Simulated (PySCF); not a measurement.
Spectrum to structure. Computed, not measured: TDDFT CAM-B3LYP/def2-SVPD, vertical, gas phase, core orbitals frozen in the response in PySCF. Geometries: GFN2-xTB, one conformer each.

```
state  E (eV)       f
   S1    6.76   0.027
   S2    7.31  0.0052
   S3    7.53  0.0064
   S4    7.77  0.0043
   S5    7.82  0.0039
   S6    8.05   0.083
   S7    8.14   0.017
   S8    8.20   0.029
```

Triplets computed (Tamm–Dancoff): 6.12, 6.63, 7.36 eV.

Orbital energies (eV): HOMO-3 -10.13, HOMO-2 -9.94, HOMO-1 -9.72, HOMO -9.19, LUMO 0.98, LUMO+1 1.25, LUMO+2 1.42.

**Question.** Which candidate is it?
A. `CO[C@@H]1CCC=CO1`
B. `C[SiH2]O[Si@@H](C)CCl`
C. `C#C[SiH2]OC(C)=O`

**Answer.** B. Its S1, at 6.76 eV, is the highest among the candidates; the nearest of the others has S1 at 6.19 eV. S1 is HOMO→LUMO (53%), HOMO→LUMO+1 (21%). Löwdin shares by element: HOMO chlorine 41%, carbon 21% or more, silicon 11% or more, oxygen 7% (atoms not listed hold the other 20%); LUMO carbon 25% or more, chlorine 20%, silicon 14% or more (atoms not listed hold the other 42%). At the same level the other candidates give, for their lowest levels:
- `CO[C@@H]1CCC=CO1`: 6.19 eV (f 0.029); 6.63 eV (f 0.136); 7.18 eV (f 0.003); 7.33 eV (f 0.049); 7.51 eV (f 0.009); T1 4.32 eV; HOMO -7.82, LUMO 1.30 eV
- `C#C[SiH2]OC(C)=O`: 5.88 eV (f 0.001); 6.05 eV (f 0.000); 6.36 eV (f 0.002); 6.42 eV (f 0.000); 7.50 eV (f 0.062); T1 5.05 eV; HOMO -9.66, LUMO 0.49 eV

Shape of the structure used: `[CH3:1][SiH2:2][O:3][Si@@H:4]([CH3:5])[CH2:6][Cl:7]`: C1–Si2–O3–Si4 57°, Si2–O3–Si4–C5 -142°, O3–Si4–C6–Cl7 58°.

Time and hardware: 3 timed runs behind this (TDDFT CAM-B3LYP/def2-SVPD; inputs of 13 to 18 atoms) took 34 s to 2.4 min of wall time each, on one thread of Arm Neoverse V2 or Intel Xeon at 2.5 GHz (where recorded). Some hosts were shared, so the times are rough.
